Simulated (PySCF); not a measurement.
In(Cl)2(Me)(SH2) (CH5Cl2InS), SMILES S.[Cl][In]([CH3])[Cl] (of its parts, which are bonded in the computed structure), neutral, multiplicity 1.

Geometry optimised at B3LYP-D3(BJ)/def2-SVP. The structure was generated by enumeration; whether it is a known compound was not checked. The def2 effective core potentials stand for the cores of In; spin–orbit coupling is left out.

Level of theory: TDA-M06-2X/def2-SVPD (PySCF).

Vertical excitations. 

| state | energy (eV) | λ (nm) | f | main pairs |
|---|---|---|---|---|
| S1 | 6.24 | 199 | 0.127 | HOMO→LUMO 34 %, HOMO−1→LUMO 33 %, HOMO−1→LUMO+1 6 % |
| S2 | 6.31 | 197 | 0.119 | HOMO−1→LUMO 34 %, HOMO→LUMO 26 %, HOMO−1→LUMO+1 6 % |
| S3 | 6.38 | 194 | 0.024 | HOMO−3→LUMO 62 %, HOMO−3→LUMO+1 12 % |
| S4 | 6.45 | 192 | 0.079 | HOMO−2→LUMO 43 %, HOMO−2→LUMO+2 18 % |
| S5 | 6.58 | 188 | 0.022 | HOMO−2→LUMO 22 %, HOMO−2→LUMO+3 14 %, HOMO→LUMO+2 12 %, HOMO−2→LUMO+1 7 % |
| S6 | 6.80 | 182 | 0.102 | HOMO→LUMO+1 53 %, HOMO→LUMO+3 17 % |
| S7 | 6.97 | 178 | 0.032 | HOMO→LUMO+2 27 %, HOMO−4→LUMO 23 %, HOMO→LUMO 11 %, HOMO−2→LUMO+1 10 % |
| S8 | 7.21 | 172 | 0.001 | HOMO−1→LUMO+1 43 %, HOMO−1→LUMO+2 29 %, HOMO−1→LUMO+3 16 % |
| S9 | 7.26 | 171 | 0.116 | HOMO−4→LUMO 23 %, HOMO−2→LUMO+1 14 %, HOMO−6→LUMO 9 %, HOMO−2→LUMO 8 % |
| S10 | 7.36 | 169 | 0.035 | HOMO−3→LUMO+1 29 %, HOMO−5→LUMO 23 %, HOMO−3→LUMO+2 14 %, HOMO−3→LUMO+3 9 % |
| T1 | 5.33 | 233 | 0 | HOMO→LUMO 65 %, HOMO→LUMO+1 12 % |
| T2 | 5.91 | 210 | 0 | HOMO−1→LUMO 63 %, HOMO−1→LUMO+1 15 % |
| T3 | 6.04 | 205 | 0 | HOMO−2→LUMO 30 %, HOMO−3→LUMO 23 %, HOMO−2→LUMO+2 15 % |
| T4 | 6.11 | 203 | 0 | HOMO−3→LUMO 40 %, HOMO−2→LUMO 11 %, HOMO−2→LUMO+2 10 %, HOMO−3→LUMO+1 8 % |
Triplets are in the Tamm–Dancoff approximation.
